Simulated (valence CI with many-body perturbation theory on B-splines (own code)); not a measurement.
Fl³³⁺: calculated level list

Calculated by relativistic CI+MBPT: three valence electrons over a frozen Dirac-Fock core [Xe] 4f14 5d10, a basis of 7 s, 7 p, 7 d, 7 f, 4 g, 2 h functions for each j, with the one-electron correlation potential Σ1 (screened to all orders), the two-electron term Σ2, the three-electron term Σ3, Breit, model QED; selected single and double excitations, second order for the rest, scaled by the run's own slope (own B-spline code, finite nucleus).

No measured spectrum was set against this ion. As an estimate, large intervals hold to a few tenths of a per cent, small ones and those within an open d or f shell to about a per cent. Excitations out of the core, of the other parity, are not computed and may begin above about 169 eV (a cautious bound); beyond it only levels of the ground parity were kept, without lifetimes. The start configuration was taken from a lighter ion of the sequence.

Levels 46 to 90 of 148, with energies above the lowest level, (5f5/2^3) J=9/2. "Leading %" is the weight of the configuration and term that name the level; weights of strongly mixed levels are sums over their largest components and can fall short. In the jj column 3d3/2^4 stands for four electrons in 3d with j = 3/2.

```
No.  Configuration  Term     J  E (eV)  Leading %  Second component                 Leading jj
 46            5f3   2F°   5/2  33.143         47      40 % 5f3 2D°       5f5/2 5f7/2^2 (69 %)
 47         5f2 6s    4F   5/2  33.164         55    32 % 5f2 6s 2F      5f5/2 5f7/2 6s (97 %)
 48         5f2 6s    2F   7/2  33.734         43    40 % 5f2 6s 2G      5f5/2 5f7/2 6s (98 %)
 49            5f3   2H°  11/2  33.906         52      32 % 5f3 4G°             5f7/2^3 (96 %)
 50            5f3   2D°   3/2  34.024         44      38 % 5f3 2P°             5f7/2^3 (98 %)
 51         5f2 6s    2I  13/2  35.294         57    43 % 5f2 6s 4H      5f5/2 5f7/2 6s (89 %)
 52         5f2 6s    4P   3/2  35.678         62    18 % 5f2 6s 2D      5f5/2 5f7/2 6s (97 %)
 53         5f2 6s    4P   5/2  35.687         49    36 % 5f2 6s 2F     5f5/2 5f7/2 6s (100 %)
 54         5f2 6s    2I  11/2  36.244         71    27 % 5f2 6s 2H      5f5/2 5f7/2 6s (98 %)
 55         5f2 6s    2P   3/2  37.267         42    32 % 5f2 6s 4P      5f5/2 5f7/2 6s (95 %)
 56         5f2 6s    2P   1/2  38.454         75    24 % 5f2 6s 4P      5f5/2 5f7/2 6s (97 %)
 57            5f3   2F°   5/2  38.662         65      24 % 5f3 2D°             5f7/2^3 (70 %)
 58            5f3   2F°   7/2  40.176         63      20 % 5f3 2G°             5f7/2^3 (89 %)
 59         5f2 6s    4H  13/2  42.520         57    43 % 5f2 6s 2I          5f7/2^2 6s (89 %)
 60         5f2 6s    4F   9/2  42.728         53    43 % 5f2 6s 2G          5f7/2^2 6s (99 %)
 61         5f2 6s    2H  11/2  44.092         59    28 % 5f2 6s 2I          5f7/2^2 6s (96 %)
 62         5f2 6s    2F   7/2  44.168         55    32 % 5f2 6s 2G          5f7/2^2 6s (98 %)
 63         5f2 6s    2D   5/2  46.055         51    40 % 5f2 6s 4P          5f7/2^2 6s (99 %)
 64         5f 6s2   2F°   5/2  46.777         96                            5f5/2 6s^2 (96 %)
 65         5f2 6s    2P   3/2  47.210         49    40 % 5f2 6s 2D          5f7/2^2 6s (96 %)
 66         5f2 6s    2S   1/2  52.855         73    15 % 5f2 6s 4P          5f7/2^2 6s (96 %)
 67         5f 6s2   2F°   7/2  56.932         98                            5f7/2 6s^2 (98 %)
 68         5f2 6p   4I°   9/2  74.288         56   33 % 5f2 6p 2H°      5f5/2^2 6p1/2 (100 %)
 69         5f2 6p   2G°   7/2  76.810         42   34 % 5f2 6p 4H°       5f5/2^2 6p1/2 (99 %)
 70         5f2 6p   4G°   5/2  76.976         48   38 % 5f2 6p 2F°       5f5/2^2 6p1/2 (98 %)
 71         5f2 6p   2D°   3/2  78.407         44   31 % 5f2 6p 4F°       5f5/2^2 6p1/2 (97 %)
 72         5f2 6p   2P°   1/2  83.296         42   41 % 5f2 6p 4D°       5f5/2^2 6p1/2 (97 %)
 73         5f2 6p   4I°  11/2  85.289         51   19 % 5f2 6p 2I°  5f5/2 5f7/2 6p1/2 (100 %)
 74         5f2 6p   4H°   9/2  85.361         28   22 % 5f2 6p 4G°  5f5/2 5f7/2 6p1/2 (100 %)
 75         5f2 6p   4G°   7/2  85.900         36   18 % 5f2 6p 4F°  5f5/2 5f7/2 6p1/2 (100 %)
 76         5f2 6p   4F°   5/2  86.466         37   24 % 5f2 6p 4D°  5f5/2 5f7/2 6p1/2 (100 %)
 77         5f2 6p   2H°   9/2  87.295         32   13 % 5f2 6p 4G°  5f5/2 5f7/2 6p1/2 (100 %)
 78         5f2 6p   2F°   7/2  87.952         36   20 % 5f2 6p 4G°  5f5/2 5f7/2 6p1/2 (100 %)
 79         5f2 6p   2D°   3/2  88.964         27   24 % 5f2 6p 4D°   5f5/2 5f7/2 6p1/2 (97 %)
 80         5f2 6p   2K°  13/2  89.296         46   35 % 5f2 6p 2I°   5f5/2 5f7/2 6p1/2 (95 %)
 81         5f2 6p   4P°   1/2  90.048         48   28 % 5f2 6p 4D°  5f5/2 5f7/2 6p1/2 (100 %)
 82         5f2 6p   2H°  11/2  90.167         46   25 % 5f2 6p 2I°   5f5/2 5f7/2 6p1/2 (92 %)
 83         5f2 6p   2D°   5/2  90.273         28   19 % 5f2 6p 4D°   5f5/2 5f7/2 6p1/2 (97 %)
 84         5f2 6p   4D°   3/2  92.158         39   29 % 5f2 6p 2P°   5f5/2 5f7/2 6p1/2 (99 %)
 85       5f 6s 6p    4G   5/2  94.589         63  13 % 5f 6s 6p 4F     5f5/2 6s 6p1/2 (100 %)
 86         5f2 6p   4G°  11/2  96.899         35   22 % 5f2 6p 2H°       5f7/2^2 6p1/2 (92 %)
 87         5f2 6p   2F°   7/2  97.151         33   32 % 5f2 6p 4D°      5f7/2^2 6p1/2 (100 %)
 88         5f2 6p   2I°  13/2  97.962         38   23 % 5f2 6p 2K°       5f7/2^2 6p1/2 (95 %)
 89         5f2 6p   2G°   9/2  97.985         35   28 % 5f2 6p 2H°      5f7/2^2 6p1/2 (100 %)
 90       5f 6s 6p    4G   7/2  97.989         38  34 % 5f 6s 6p 2G      5f5/2 6s 6p1/2 (98 %)
```

Timing: the calculation behind this needed 83 s of wall time on one thread of Intel Xeon at 2.3 GHz. The host was shared with other jobs.
